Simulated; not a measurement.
Am33+, configuration [Kr] 4d10 4f14 5s2. Calculated with a radial shooting solver on a logarithmic mesh with Libxc functionals: non-relativistic Kohn-Sham, PBE, spin-polarised, spherical densities, point nucleus; relativity is left out, which matters for an element this heavy.

Radial electron density D(r) = 4 pi r^2 rho(r):

r (bohr),D(r) (e/bohr)
0.000784,4.126
0.001021,6.687
0.001319,10.54
0.001717,16.58
0.002218,25.15
0.002888,37.56
0.003761,53.99
0.004858,73.27
0.006326,94.41
0.008171,112.1
0.01064,122.4
0.01385,121.9
0.0179,115.6
0.0233,116.5
0.0301,135.4
0.0392,165.1
0.05104,176.6
0.06593,160.5
0.08585,151.1
0.1109,168.3
0.1444,162.6
0.188,121.8
0.2429,116.1
0.3163,121.3
0.4086,76.88
0.532,27.01
0.6927,7.807
0.8948,1.801
1.165,0.1439
1.505,0.002831

D(r) has 4 maxima, at r = 0.0119, 0.0490, 0.124, 0.292 bohr, and minima at 0.0203, 0.0812, 0.219 bohr, inside which lie 1.91, 11.41, 31.51 electrons.

Cost: the calculation behind this needed 0.2 s (wall time) on one thread (processor not recorded).
